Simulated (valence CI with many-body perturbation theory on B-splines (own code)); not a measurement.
# Missing levels of Mt¹⁰⁴⁺

Calculated by relativistic CI+MBPT: three valence electrons over a frozen Dirac-Fock core [He], a basis of 11 s, 11 p, 10 d, 8 f, 5 g, 2 h functions for each j, with the one-electron correlation potential Σ1 (screened to all orders), the two-electron term Σ2, the three-electron term Σ3, Breit, model QED; selected single and double excitations, second order for the rest, scaled by the run's own slope (own B-spline code, finite nucleus).

The last digits are not significant, and no measured levels were compared; by estimate large intervals hold to a few tenths of a per cent, small ones and those within an open d or f shell to about a per cent.

```tsv
Level	E (× 10³ cm⁻¹)
(2s^2 2p1/2) J=1/2	0.00
(2s 2p1/2^2) J=1/2	4145.5
(2s^2 2p3/2) J=3/2	79282
(2s 2p1/2 2p3/2) J=3/2 [a]	?
(2s 2p1/2 2p3/2) J=5/2	82303
(2s 2p1/2 2p3/2) J=3/2 [b]	83471
(2s 2p1/2 2p3/2) J=1/2	83516
(2p1/2^2 2p3/2) J=3/2	87642
(2s 2p3/2^2) J=5/2	?
(2s 2p3/2^2) J=1/2	163120
(2s 2p3/2^2) J=3/2	163140
(2p1/2 2p3/2^2) J=3/2	166130
(2p1/2 2p3/2^2) J=5/2	?
(2p1/2 2p3/2^2) J=1/2	167140
(2s^2 3s) J=1/2	?
(2s^2 3p1/2) J=1/2	231950
(2s 2p1/2 3s) J=1/2 [a]	233280
(2s 2p1/2 3s) J=3/2	233530
(2s 2p1/2 3s) J=1/2 [b]	?
(2s 2p1/2 3p1/2) J=1/2 [a]	?
```

Levels are named by their leading jj configuration (3d3/2^4 stands for four electrons in 3d with j = 3/2), which in mixed levels can hold well under half, so a name can repeat and another be missing. Letters in brackets count levels of one name in rising energy.

(1) The levels stand in rising order. What does the calculation give for the missing energies?

Results:

(1) (2s 2p1/2 2p3/2) J=3/2 [a] 82009; (2s 2p3/2^2) J=5/2 161540; (2p1/2 2p3/2^2) J=5/2 166230; (2s^2 3s) J=1/2 230710; (2s 2p1/2 3s) J=1/2 [b] 234130; (2s 2p1/2 3p1/2) J=1/2 [a] 234260.

The run behind this took 42 s (wall time) on one thread of AMD EPYC 9R45 (Zen 5). The host was shared, so the time is rough.
